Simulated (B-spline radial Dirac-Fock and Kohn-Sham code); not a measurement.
**Form factor and incoherent scattering function of Hg⁴⁴⁺**

System: mercury as Hg⁴⁴⁺ in the configuration [Ar] 3d10 4s2 4p6.

The run's input, task.json:

```json
{"items": [{
  "Z": 80,
  "q": 44,
  "cfg": [[1, 0, 2], [2, 0, 2], [2, 1, 6], [3, 0, 2], [3, 1, 6], [3, 2, 10], [4, 0, 2], [4, 1, 6]],
  "A": 202,
  "rrms": 5.4648,
  "do": ["scatter"],
  "s": [0.0, 0.05, 0.06, 0.08, 0.09, 0.11, 0.14, 0.16, 0.2, 0.24, 0.29, 0.35, 0.42, 0.51, 0.61, 0.74, 0.89, 1.07, 1.29, 1.56, 1.88, 2.26, 2.73],
  "pz": [0, 0.1, 0.14, 0.19, 0.26, 0.35, 0.49, 0.67, 0.92, 1.3, 1.7, 2.4, 3.3, 4.5, 6.1, 8.4, 12.0, 16.0, 22.0, 30.0, 41.0],
  "hv_scatter": [1000, 2000, 5000, 10000, 17479.3, 100000, 500000, 1000000]
}]}
```

Run with: `python xray_run.py task.json out`

Model: relativistic Hartree-Fock (Dirac-Fock) wave functions, averaged over the configuration. Program: an atomic code on a B-spline grid. f₀ is the Fourier transform of the spherical electron density, S the Waller-Hartree incoherent function, and s = sin θ/λ. The electron scattering factor follows from the Mott-Bethe formula f_e = 0.023934 Å⁻¹·(Z − f₀)/s².

```tsv
s (Å⁻¹)	f₀	S	f_e (Å)
0	36.000	0.000	–
0.05	35.966	0.034	421.567
0.06	35.951	0.049	292.855
0.08	35.912	0.087	164.874
0.09	35.889	0.110	130.339
0.11	35.835	0.164	87.360
0.14	35.733	0.264	54.056
0.16	35.652	0.344	41.462
0.2	35.459	0.532	26.651
0.24	35.225	0.757	18.605
0.29	34.879	1.087	12.841
0.35	34.389	1.546	8.912
0.42	33.722	2.154	6.279
0.51	32.735	3.025	4.349
0.61	31.499	4.070	3.120
0.74	29.741	5.484	2.197
0.89	27.609	7.117	1.583
1.07	25.063	9.005	1.148
1.29	22.179	11.155	0.832
1.56	19.162	13.514	0.598
1.88	16.331	15.873	0.431
2.26	13.716	18.150	0.311
2.73	11.114	20.507	0.221
```

f₀ starts at the number of electrons, 36, and has fallen to half at s ≈ 1.69 Å⁻¹. The sum of ⟨r²⟩ over the electrons is 1.862 bohr². For an ion f_e diverges as s goes to zero, because of the net charge.

Values without a named source are computed, but for edge energies of neutral atoms, which are taken from tables.
